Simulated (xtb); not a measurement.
Input for xtb:
```
$ xtb mol.xyz --gfn 2 --opt vtight --json

# file mol.xyz
4

B      0.01628028     0.01156280     0.01562993
Cl     0.01070782     1.74601052     0.05603855
Cl     1.45662679    -0.90861153    -0.00429055
Cl    -1.50267853    -0.85540367     0.03082213
```

**Question.** What does this run give for the dipole moment, HOMO-LUMO gap, total energy at the end of the optimisation?

**Answer.** 
| Item | Result |
|---|---|
| dipole moment | 0.02 D (a residue of the final geometry, which is left slightly non-planar; planar BCl3 has no dipole by symmetry) |
| HOMO-LUMO gap | 4.50 eV |
| total energy at the end of the optimisation | -14.9686 Eh |
